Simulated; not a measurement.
Values are calculated unless marked as measured or tabulated.
Fe9+, configuration [He] 2s2 2p4 3s2 3p5 4s2 (not the ground configuration). Code: a radial shooting solver on a logarithmic mesh with Libxc functionals. Model: Dirac Kohn-Sham, BLYP, spin-unpolarised, spherical densities, point nucleus; open shells are shared between the two j in proportion to 2j + 1.

Unscreened Slater integrals over Kohn-Sham orbitals (cm^-1). Large and small components are both included. Empty in this configuration: 3d3/2.

integral          value
F0(4s1/2,4s1/2)  133650
F0(4s1/2,3p3/2)  165850
G1(4s1/2,3p3/2)   15899
F0(4s1/2,3p1/2)  166070
G1(4s1/2,3p1/2)   15905
F0(4s1/2,3s1/2)  165620
G0(4s1/2,3s1/2)   11970
F0(4s1/2,3d3/2)  167910
G2(4s1/2,3d3/2)   15546
F0(3p3/2,3p3/2)  287290
F2(3p3/2,3p3/2)  145400
F0(3p3/2,3p1/2)  288400
G2(3p3/2,3p1/2)  145790
F0(3p3/2,3s1/2)  286040
G1(3p3/2,3s1/2)  188520
F0(3p3/2,3d3/2)  296920
F2(3p3/2,3d3/2)  144460
G1(3p3/2,3d3/2)  163310
G3(3p3/2,3d3/2)  106150
F0(3p1/2,3p1/2)  289530
F0(3p1/2,3s1/2)  287110
G1(3p1/2,3s1/2)  188670
F0(3p1/2,3d3/2)  298220
G1(3p1/2,3d3/2)  165250
F0(3s1/2,3s1/2)  285280
F0(3s1/2,3d3/2)  295720
G2(3s1/2,3d3/2)  124990
F0(3d3/2,3d3/2)  313050
F2(3d3/2,3d3/2)  158250

The run behind this took 0.07 s on one thread of Arm Neoverse V2. The host was shared, so the time is rough.
